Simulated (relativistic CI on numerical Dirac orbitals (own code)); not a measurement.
## Calculated levels, Bh65+

These numbers are calculated, not measured: Dirac-Coulomb-Breit CI, separate exchange-only KLI orbitals for each configuration, model QED (radiative potential, 1s self-energy scaled to tabulated hydrogen-like ionisation energies), unscaled Slater integrals (own radial code, finite nucleus).

Configurations in the expansion (outside the closed core [Ar] 3d10): 4s²4p⁶4d⁶, 4s²4p⁶4d⁵4f, 4s²4p⁵4d⁷, 4s²4p⁴4d⁸, 4s4p⁶4d⁷, 4s4p⁶4d⁶4f, 4p⁶4d⁸, 4s²4p⁶4d⁵5s, 4s4p⁵4d⁸, 4s²4p⁶4d⁵5d, 4s²4p⁴4d⁷5s, 4s²4p⁶4d⁴5s², 4s²4p⁶4d⁵6s, 4s4p⁶4d⁶5s, 4s4p⁶4d⁵5s², 4p⁶4d⁷5s. Levels of other configurations are missing.

The lowest level is 4s²4p⁶4d⁶ ³F4, with 43 % of that term; Hund's rules for 4s²4p⁶4d⁶ give ⁵D with J = 4, of which the calculation keeps J, while another term leads.

| No. | Configuration | Term | J | E (eV) | % | Landé g | jj configuration (%) |
| --- | --- | --- | --- | --- | --- | --- | --- |
| 1 | 4s²4p⁶4d⁶ | ³F | 4 | 0.000 | 43 | 1.207 | 4d5/2^2 (100) |
| 2 | 4s²4p⁶4d⁶ | ³P | 2 | 5.123 | 35 | 1.219 | 4d5/2^2 (99) |
| 3 | 4s²4p⁶4d⁶ | ³P | 0 | 18.388 | 59 |  | 4d5/2^2 (99) |
| 4 | 4s²4p⁶4d⁶ | ⁵D | 3 | 118.308 | 52 | 1.298 | 4d3/2^3 4d5/2^3 (100) |
| 5 | 4s²4p⁶4d⁶ | ⁵D | 4 | 118.735 | 47 | 1.185 | 4d3/2^3 4d5/2^3 (100) |
| 6 | 4s²4p⁶4d⁶ | ⁵D | 1 | 121.392 | 39 | 1.204 | 4d3/2^3 4d5/2^3 (100) |
| 7 | 4s²4p⁶4d⁶ | ³G | 5 | 124.652 | 63 | 1.127 | 4d3/2^3 4d5/2^3 (100) |
| 8 | 4s²4p⁶4d⁶ | ³H | 6 | 125.120 | 63 | 1.093 | 4d3/2^3 4d5/2^3 (100) |
| 9 | 4s²4p⁶4d⁶ | ³F | 2 | 128.802 | 46 | 1.012 | 4d3/2^3 4d5/2^3 (99) |
| 10 | 4s²4p⁶4d⁶ | ³D | 3 | 130.212 | 35 | 1.074 | 4d3/2^3 4d5/2^3 (100) |
| 11 | 4s²4p⁶4d⁶ | ³P | 0 | 135.282 | 52 |  | 4d3/2^3 4d5/2^3 (98) |
| 12 | 4s²4p⁶4d⁶ | ³P | 1 | 139.583 | 75 | 1.287 | 4d3/2^3 4d5/2^3 (100) |
| 13 | 4s²4p⁶4d⁶ | ¹G | 4 | 139.998 | 50 | 1.051 | 4d3/2^3 4d5/2^3 (99) |
| 14 | 4s²4p⁶4d⁶ | ³F | 3 | 140.615 | 58 | 1.053 | 4d3/2^3 4d5/2^3 (100) |
| 15 | 4s²4p⁶4d⁶ | ¹D | 2 | 140.781 | 31 | 1.114 | 4d3/2^3 4d5/2^3 (99) |
| 16 | 4s²4p⁶4d⁶ | ⁵D | 2 | 239.955 | 66 | 1.409 | 4d3/2^2 4d5/2^4 (100) |
| 17 | 4s²4p⁶4d⁶ | ⁵D | 0 | 241.359 | 67 |  | 4d3/2^2 4d5/2^4 (100) |
| 18 | 4s²4p⁶4d⁶ | ³H | 4 | 244.201 | 42 | 1.107 | 4d3/2^2 4d5/2^4 (100) |
| 19 | 4s²4p⁶4d⁶ | ⁵D | 3 | 245.690 | 38 | 1.200 | 4d3/2^2 4d5/2^4 (99) |
| 20 | 4s²4p⁶4d⁶ | ³H | 5 | 247.663 | 63 | 1.084 | 4d3/2^2 4d5/2^4 (100) |
| 21 | 4s²4p⁶4d⁶ | ¹I | 6 | 250.301 | 63 | 1.051 | 4d3/2^2 4d5/2^4 (100) |
| 22 | 4s²4p⁶4d⁶ | ³F | 3 | 251.993 | 44 | 0.994 | 4d3/2^2 4d5/2^4 (100) |
| 23 | 4s²4p⁶4d⁶ | ³D | 1 | 252.031 | 51 | 0.975 | 4d3/2^2 4d5/2^4 (99) |
| 24 | 4s²4p⁶4d⁶ | ¹G | 4 | 254.461 | 46 | 1.036 | 4d3/2^2 4d5/2^4 (100) |
| 25 | 4s²4p⁶4d⁶ | ³F | 2 | 255.068 | 35 | 1.050 | 4d3/2^2 4d5/2^4 (99) |
| 26 | 4s²4p⁶4d⁶ | ³F | 2 | 262.838 | 63 | 0.906 | 4d3/2^2 4d5/2^4 (100) |
| 27 | 4s²4p⁶4d⁶ | ³F | 4 | 266.768 | 62 | 1.153 | 4d3/2^2 4d5/2^4 (100) |
| 28 | 4s²4p⁶4d⁶ | ¹D | 2 | 277.145 | 70 | 1.040 | 4d3/2^2 4d5/2^4 (99) |
| 29 | 4s²4p⁶4d⁶ | ¹S | 0 | 289.189 | 76 |  | 4d3/2^2 4d5/2^4 (99) |
| 30 | 4s²4p⁶4d⁵4f | ³H° | 4 | 343.791 | 22 | 1.022 | 4d5/2 4f5/2 (99) |
| 31 | 4s²4p⁶4d⁵4f | ³G° | 3 | 346.224 | 21 | 1.042 | 4d5/2 4f5/2 (99) |
| 32 | 4s²4p⁶4d⁵4f | ³F° | 2 | 348.902 | 25 | 1.009 | 4d5/2 4f5/2 (98) |
| 33 | 4s²4p⁶4d⁵4f | ³H° | 5 | 352.733 | 19 | 1.045 | 4d5/2 4f5/2 (97) |
| 34 | 4s²4p⁶4d⁵4f | ³D° | 1 | 354.637 | 25 | 1.067 | 4d5/2 4f5/2 (97) |
| 35 | 4s²4p⁶4d⁵4f | ³P° | 0 | 356.281 | 46 |  | 4d5/2 4f5/2 (98) |
| 36 | 4s²4p⁶4d⁶ | ³P | 1 | 366.290 | 55 | 1.490 | 4d3/2 4d5/2^5 (100) |
| 37 | 4s²4p⁶4d⁶ | ¹G | 4 | 375.198 | 32 | 1.032 | 4d3/2 4d5/2^5 (100) |
| 38 | 4s²4p⁶4d⁶ | ¹D | 2 | 378.523 | 25 | 1.159 | 4d3/2 4d5/2^5 (99) |
| 39 | 4s²4p⁶4d⁶ | ³F | 3 | 380.260 | 35 | 1.065 | 4d3/2 4d5/2^5 (100) |
| 40 | 4s²4p⁶4d⁵4f | ³F° | 4 | 387.986 | 27 | 1.171 | 4d5/2 4f7/2 (94) |
| 41 | 4s²4p⁶4d⁵4f | ³H° | 6 | 390.122 | 30 | 1.177 | 4d5/2 4f7/2 (97) |
| 42 | 4s²4p⁶4d⁵4f | ³D° | 2 | 393.950 | 21 | 1.185 | 4d5/2 4f7/2 (86) |
| 43 | 4s²4p⁶4d⁵4f | ³G° | 5 | 398.979 | 22 | 1.154 | 4d5/2 4f7/2 (77) |
| 44 | 4s²4p⁶4d⁵4f | ³F° | 3 | 401.241 | 18 | 1.155 | 4d5/2 4f7/2 (83) |
| 45 | 4s²4p⁶4d⁵4f | ³D° | 1 | 414.310 | 29 | 1.039 | 4d5/2 4f7/2 (90) |

Energies count from the lowest computed level; ° marks odd parity. Filled j subshells are mostly left out of the jj labels.

The mean weight of the leading LS term, summed over parents, in these 45 levels is 44 %, and that of the leading jj configuration (from the same eigenvectors) 98 %, so jj coupling describes them better and the LS labels are nominal.

At this charge energies of transitions that change n are usually good to better than 1 %, and those within a shell (Δn = 0) to a few per cent.

LS names give the leading component of a level, which can be under half, so a name can repeat, a term be missing and a line seem to break the LS rules.

Time and hardware: the run behind this took 2.6 s (wall time) on one thread (processor not recorded).
